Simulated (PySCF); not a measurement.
InMe2(amdMe), C6H15InN2.
Bonds: In1–C2, In1–C6, In1–N10, In1–N14, N10–C11, N10–C12, C12–C13, C12–N14, N14–C15. Hydrogens: H3, H4, H5 on C2; H7, H8, H9 on C6; H16, H17, H18 on C11; H19, H20, H21 on C13; H22, H23, H24 on C15.

Method: PBE0-D3(BJ)/def2-SVP geometry optimisation, gas phase, def2 core potentials past Kr (PySCF); density fitting, grid level 1; the optimiser is geomeTRIC in internal coordinates, started from a GFN2-xTB structure with every atom displaced at random (about 0.03 Å).

Geometry at step 3:
```
atom  x, y, z in Å
In1     1.2947   -0.0158    0.8641
C2      1.0169   -0.0462    3.0126
H3     -0.0590    0.0093    3.2347
H4      1.5216    0.8061    3.4933
H5      1.4194   -0.9724    3.4497
C6      3.0825    0.0774   -0.3580
H7      2.7950    0.0626   -1.4195
H8      3.7571   -0.7679   -0.1585
H9      3.6331    1.0090   -0.1581
N10    -0.3497    1.1101   -0.1845
C11    -0.8091    2.4211   -0.5262
C12    -0.9681    0.0034   -0.5747
C13    -2.2023   -0.0370   -1.4203
N14    -0.3636   -1.1053   -0.1603
C15    -0.8054   -2.4170   -0.5106
H16    -0.8966    2.5844   -1.6178
H17    -0.0974    3.1684   -0.1472
H18    -1.7932    2.6734   -0.0813
H19    -1.9317   -0.0390   -2.4897
H20    -2.8396    0.8415   -1.2518
H21    -2.7975   -0.9402   -1.2296
H22    -0.0985   -3.1632   -0.1176
H23    -0.8701   -2.5842   -1.6038
H24    -1.7963   -2.6792   -0.0851
```

Problem. Give the atomic forces at this geometry.

Solution. 
```json
{"atom": "In1", "Fx (eV/Å)": "0.009", "Fy (eV/Å)": "0.073", "Fz (eV/Å)": "0.009"}
{"atom": "C2", "Fx (eV/Å)": "-0.012", "Fy (eV/Å)": "0.028", "Fz (eV/Å)": "-0.015"}
{"atom": "H3", "Fx (eV/Å)": "0.017", "Fy (eV/Å)": "-0.004", "Fz (eV/Å)": "0.004"}
{"atom": "H4", "Fx (eV/Å)": "-0.004", "Fy (eV/Å)": "-0.022", "Fz (eV/Å)": "-0.020"}
{"atom": "H5", "Fx (eV/Å)": "0.004", "Fy (eV/Å)": "0.000", "Fz (eV/Å)": "-0.011"}
{"atom": "C6", "Fx (eV/Å)": "-0.046", "Fy (eV/Å)": "-0.006", "Fz (eV/Å)": "0.007"}
{"atom": "H7", "Fx (eV/Å)": "0.008", "Fy (eV/Å)": "-0.013", "Fz (eV/Å)": "0.010"}
{"atom": "H8", "Fx (eV/Å)": "0.004", "Fy (eV/Å)": "-0.008", "Fz (eV/Å)": "0.002"}
{"atom": "H9", "Fx (eV/Å)": "0.004", "Fy (eV/Å)": "-0.002", "Fz (eV/Å)": "0.010"}
{"atom": "N10", "Fx (eV/Å)": "-0.271", "Fy (eV/Å)": "0.095", "Fz (eV/Å)": "-0.152"}
{"atom": "C11", "Fx (eV/Å)": "-0.057", "Fy (eV/Å)": "0.050", "Fz (eV/Å)": "0.019"}
{"atom": "C12", "Fx (eV/Å)": "0.396", "Fy (eV/Å)": "-0.234", "Fz (eV/Å)": "0.289"}
{"atom": "C13", "Fx (eV/Å)": "-0.137", "Fy (eV/Å)": "0.207", "Fz (eV/Å)": "-0.103"}
{"atom": "N14", "Fx (eV/Å)": "-0.034", "Fy (eV/Å)": "-0.070", "Fz (eV/Å)": "-0.112"}
{"atom": "C15", "Fx (eV/Å)": "-0.075", "Fy (eV/Å)": "-0.180", "Fz (eV/Å)": "0.021"}
{"atom": "H16", "Fx (eV/Å)": "0.019", "Fy (eV/Å)": "0.008", "Fz (eV/Å)": "-0.001"}
{"atom": "H17", "Fx (eV/Å)": "0.013", "Fy (eV/Å)": "0.016", "Fz (eV/Å)": "-0.014"}
{"atom": "H18", "Fx (eV/Å)": "0.014", "Fy (eV/Å)": "-0.020", "Fz (eV/Å)": "-0.006"}
{"atom": "H19", "Fx (eV/Å)": "0.038", "Fy (eV/Å)": "-0.013", "Fz (eV/Å)": "0.026"}
{"atom": "H20", "Fx (eV/Å)": "0.017", "Fy (eV/Å)": "0.023", "Fz (eV/Å)": "0.027"}
{"atom": "H21", "Fx (eV/Å)": "0.049", "Fy (eV/Å)": "0.018", "Fz (eV/Å)": "0.030"}
{"atom": "H22", "Fx (eV/Å)": "0.004", "Fy (eV/Å)": "0.028", "Fz (eV/Å)": "-0.015"}
{"atom": "H23", "Fx (eV/Å)": "0.019", "Fy (eV/Å)": "-0.001", "Fz (eV/Å)": "0.009"}
{"atom": "H24", "Fx (eV/Å)": "0.022", "Fy (eV/Å)": "0.029", "Fz (eV/Å)": "-0.013"}
```

The largest, 0.54 eV/Å, acts on C12; the rms over all components is 0.088 eV/Å. The forces sum to zero within rounding, as they must for an isolated molecule in no field.

Problem. Give the force on C12 in Eh/bohr and in nN.

Solution. 0.543 eV/Å ÷ 51.422 = 0.01056 Eh/bohr, and 0.543 eV/Å × 1.602 = 0.87 nN.

Problem. How far is this geometry from the end of the optimisation?

Solution. 0.013 eV above it, and 0.050 Å rms away after alignment. The bonds farthest from their final lengths, with half the difference of the two atoms' forces along the bond (positive lengthens):

| bond | now (Å) | final (Å) | force along bond (eV/Å) |
| --- | --- | --- | --- |
| In1–N14 | 2.233 | 2.247 | +0.08 |
| In1–N10 | 2.252 | 2.244 | +0.15 |
| C12–C13 | 1.497 | 1.501 | +0.32 |
| N14–C15 | 1.428 | 1.431 | +0.04 |
| C12–N14 | 1.329 | 1.326 | -0.23 |
| In1–C6 | 2.168 | 2.164 | -0.02 |

The angle farthest from its final value is C6–In1–N10, 108.6° against 111.0°.

The cost below is that of the whole optimisation. Time: 5.2 min wall; peak memory 1.0 GiB. Hardware: Arm Neoverse V1, one thread, no GPU, shared host with 32 logical CPUs at a one-minute load of 25.
